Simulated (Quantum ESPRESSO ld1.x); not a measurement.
The mean radii <r> (bohr) of the occupied orbitals of an atom or ion are listed with their occupations. All-electron calculation, Dirac Kohn-Sham, LDA (Slater exchange, VWN5 correlation), spin-unpolarised, spherical densities, point nucleus. Program: ld1.x of Quantum ESPRESSO 7.5.

orbital  occ.      <r>
1s1/2       2  0.01529
2s1/2       2  0.06359
2p1/2       2  0.05197
2p3/2       4  0.06127
3s1/2       2   0.1654
3p1/2       2   0.1560
3p3/2       4   0.1729
3d3/2       4   0.1498
3d5/2       6   0.1549
4s1/2       2   0.3633
4p1/2       2   0.3633
4p3/2       4   0.3986
4d3/2       4   0.4002
4d5/2       6   0.4112
4f5/2       6   0.4149
4f7/2       8   0.4208
5s1/2       2   0.7881
5p1/2       2   0.8330
5p3/2       4   0.9187
5d3/2       4    1.091
5d5/2       6    1.126
6s1/2       2    1.812
6p1/2       1    2.033

Name the element and its charge. Open shells, if any, fill j = l - 1/2 first.

Answer. Z = 85, astatine, charge +4: At4+ in [Hg] 6p1. The 1s radius gives Z: for a bare nucleus <r> = (2 gamma + 1)/(2Z) with gamma = sqrt(1 - (Z/c)^2), 0.01511 bohr for Z = 85, and screening makes it slightly larger (0.01529 here). The occupations add up to 81, and the charge is Z minus that.

The calculation behind this took 0.96 s on one thread of Intel Xeon at 2.6 GHz. The host was shared with other jobs, which can slow a run.
